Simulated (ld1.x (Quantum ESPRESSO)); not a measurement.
# Which change was made? (U, PAW)

- Element: uranium (U)
- Generator: ld1.x (Quantum ESPRESSO) 7.5
- Type: PAW
- Functional: PBE
- Relativity: fully relativistic
- Frozen core: [Xe] 4f14
- Valence charge: 24
- Reference configuration: 5d10 5f3 6s2 6p6 6d1 7s1.5 7p0.5
- Partial waves: 6s (bound): rcut 2.15, rcutus 2.55 bohr; 7s (bound): rcut 2.15, rcutus 2.55 bohr; 6p (bound): rcut 2.35, rcutus 2.65 bohr; 7p (bound): rcut 2.35, rcutus 2.65 bohr; 5d (bound): rcut 1.15, rcutus 1.60 bohr; 6d (bound): rcut 1.15, rcutus 1.60 bohr; 5f (bound): rcut 1.50, rcutus 1.65 bohr; 5f channel at 1.3 Ry: rcut 1.50, rcutus 1.65 bohr
- Local potential: all-electron potential smoothed inside 2.20 bohr (lloc = -1)
- Core correction: a·sin(br)/r model core inside 1.35 bohr
- Augmentation charge: PSQ, radius 1.30 bohr

Open shells are filled in proportion to 2j + 1 (rel_dist='average').

Cutoffs, loose and tight: the cutoffs (Ry, on a coarse ladder) from which the occupation-weighted sum of valence levels, in a spherical-Bessel basis at the reference potential, stays within 10 and 1 mRy of its value at 400 Ry. They do not see the model core or the augmentation charge, which bear on the density cutoff. Test errors are all-electron minus pseudo excitation energies from the reference, over the configurations 5d10 5f3 6s2 6p6 6d1 7s2 7p0; 5d10 5f3 6s2 6p6 6d1 7s1 7p0; 5d10 5f3 6s2 6p6 6d1 7s0 7p0; 5d10 5f4 6s2 6p6 6d0 7s2 7p0; 5d10 5f3 6s2 6p6 6d0 7s2 7p1; 5d10 5f3 6s2 6p6 6d1 7s1 7p1; 5d10 5f2 6s2 6p6 6d1 7s2 7p0; variants that change the core or the reference have their own tests. The largest error is taken over the tests solved by every variant that gives reliable tests at all, those not shown here included: 5d10 5f3 6s2 6p6 6d1 7s0 7p0; 5d10 5f3 6s2 6p6 6d1 7s1 7p0; 5d10 5f3 6s2 6p6 6d1 7s2 7p0.

The base gives: outcome: generated; bound ghosts: not determined; largest test error (meV): 0.0.

**Question.** After one change the result is: outcome: generated; bound ghosts: not determined; largest test error (meV): -0.1. Which change was it?
A. waves 5d (bound): rcut 1.08, rcutus 1.14 bohr; 6d (bound): rcut 1.08, rcutus 1.14 bohr
B. local potential all-electron potential smoothed inside 1.62 bohr (lloc = -1)
C. waves 6p (bound): rcut 2.04, rcutus 2.16 bohr; 7p (bound): rcut 2.04, rcutus 2.16 bohr

**Answer.** C. The others give: local potential all-electron potential smoothed inside 1.62 bohr (lloc = -1) → outcome: generated; bound ghosts: not determined; largest test error (meV): -0.1 | waves 5d (bound): rcut 1.08, rcutus 1.14 bohr; 6d (bound): rcut 1.08, rcutus 1.14 bohr → outcome: failed: new_paw_hamiltonian: negative rho.

Time and hardware: 4 timed runs behind this (1 unconverged or failed) lasted 0.27 to 4.8 s of wall time each, on one thread (processor not recorded).
